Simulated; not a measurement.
Gas-phase electronic energies from the program, PBE0-D4/def2-TZVP geometries. CBS: MP2 limit from def2 TZ/QZ plus the TZ coupled-cluster correction, frozen cores. This one scheme is used for every species. DFT in def2-TZVPP. B3LYP here is the variant with VWN-RPA as its local correlation; programs differ in this. Each species was taken in one conformer, which may not be the lowest.

Reaction (ligand exchange at the Si–C bond): `NC(N)(O)[SiH3]` + `COB(O)S` → `COB(S)O[SiH3]` + `NC(N)O`

**Question.** Is it downhill or uphill in electronic energy at CCSD(T)/CBS, and by how much? (Best estimate.)

**Answer.** The program gave: Downhill: ΔE = -1.22 eV.

**Question.** What do these levels give: PBE-D4, r2SCAN-D4, B3LYP-D4, PBE, HF/def2-TZVPP, CCSD/def2-TZVPP? (An estimate is asked.)

**Answer.** Computed: PBE-D4 -1.01, r2SCAN-D4 -1.16, B3LYP-D4 -1.23, PBE -1.04, HF/def2-TZVPP -1.56, CCSD/def2-TZVPP -1.28 eV.

Largest T1 diagnostic among the species: 0.012.

From PBE to PBE0 (25 % exact exchange), in def2-TZVPP and without D4, ΔE moves by −0.10 eV. In def2-TZVPP, CCSD(T) changes the Hartree–Fock value by +0.33 eV (the triples alone add +0.05 eV) and MP2 changes it by +0.32 eV. The D4 term adds +0.04 eV with B3LYP and +0.02 eV with PBE0; it sums over pairs of atoms, weighted by their polarisabilities, and B3LYP, whose exchange is more repulsive, gets the larger term.

Wall-clock times of runs on species here (10 to 13 atoms): PBE-D4/def2-TZVPP single point (4 runs), 1.8 to 3.7 s each on 2 to 4 threads, plus one NVIDIA H100 GPU for one of the runs; PBE0-D4/def2-TZVP vibrational analysis, 78 s on 2 threads. They ran on various AMD EPYC and Arm Neoverse processors. The hosts and some GPUs were shared, so the times are rough. The program was a development build.
